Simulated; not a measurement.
Values are calculated unless marked as measured or tabulated.
All-electron atom: Tb4+ in [Kr] 4d10 4f7 5s2 5p4 6p2 (not the ground configuration).

Code: a radial shooting solver on a logarithmic mesh with Libxc functionals. Model: Dirac Kohn-Sham, PBE, spin-unpolarised, spherical densities, point nucleus; open shells fill j = l - 1/2 first.

Energy parts (eV):
| part | energy |
|---|---|
| total | -318716.76 |
| kinetic | 348670.62 |
| electron-nucleus | -780722.05 |
| Hartree | 120264.54 |
| exchange-correlation | -6929.88 |

Orbitals (lengths in bohr, moments of r in powers of bohr; r(max) is where P^2 peaks):
\begin{tabular}{lrrrrr}
orbital & occ. & eigenvalue (eV) & <r^4> & <r> & r(max) \\ \hline
1s1/2 & 2 & -51873.22 & 1.063e-06 & 0.02150 & 0.01364 \\
2s1/2 & 2 & -8651.172 & 0.0001675 & 0.09095 & 0.07766 \\
2p1/2 & 2 & -8223.716 & 0.0001034 & 0.07590 & 0.05859 \\
2p3/2 & 4 & -7477.158 & 0.0001370 & 0.08285 & 0.06451 \\
3s1/2 & 2 & -1972.737 & 0.006466 & 0.2389 & 0.2200 \\
3p1/2 & 2 & -1787.051 & 0.005861 & 0.2286 & 0.2073 \\
3p3/2 & 4 & -1632.958 & 0.007234 & 0.2418 & 0.2198 \\
3d3/2 & 4 & -1313.369 & 0.005198 & 0.2141 & 0.1744 \\
3d5/2 & 6 & -1279.764 & 0.005548 & 0.2182 & 0.1779 \\
4s1/2 & 2 & -445.1221 & 0.1575 & 0.5400 & 0.5046 \\
4p1/2 & 2 & -372.2794 & 0.1780 & 0.5509 & 0.5083 \\
4p3/2 & 4 & -337.6941 & 0.2189 & 0.5804 & 0.5347 \\
4d3/2 & 4 & -217.6385 & 0.3040 & 0.6120 & 0.5405 \\
4d5/2 & 6 & -211.3326 & 0.3245 & 0.6223 & 0.5490 \\
5s1/2 & 2 & -104.7304 & 4.288 & 1.244 & 1.145 \\
5p1/2 & 2 & -82.9201 & 6.182 & 1.353 & 1.228 \\
5p3/2 & 2 & -77.1301 & 7.551 & 1.424 & 1.292 \\
4f5/2 & 6 & -68.0604 & 1.135 & 0.7599 & 0.5404 \\
4f7/2 & 1 & -67.1257 & 1.182 & 0.7675 & 0.5449 \\
5d3/2 & 0 & -46.2086 & 20.12 & 1.786 & 1.558 \\
5d5/2 & 0 & -45.4614 & 21.29 & 1.813 & 1.582 \\
6s1/2 & 0 & -37.6152 & 87.18 & 2.682 & 2.555 \\
6p1/2 & 2 & -31.2733 & 132.6 & 2.975 & 2.836 \\
6p3/2 & 0 & -29.9697 & 152.9 & 3.086 & 2.950 \\
5f5/2 & 0 & -20.7180 & 180.2 & 3.102 & 2.791 \\
5f7/2 & 0 & -20.6569 & 182.8 & 3.114 & 2.803 \\
7p1/2 & 0 & -16.0055 & 1269 & 5.265 & 5.322 \\
7p3/2 & 0 & -15.4848 & 1423 & 5.421 & 5.484 \\
\end{tabular}

The highest occupied level is 6p1/2 at -31.273 eV. The configuration is held as typed, so some empty levels lie below it. The density falls to 0.001 e/bohr^3 at r = 4.38 bohr.

The run behind this needed 0.19 s on one thread (processor not recorded).
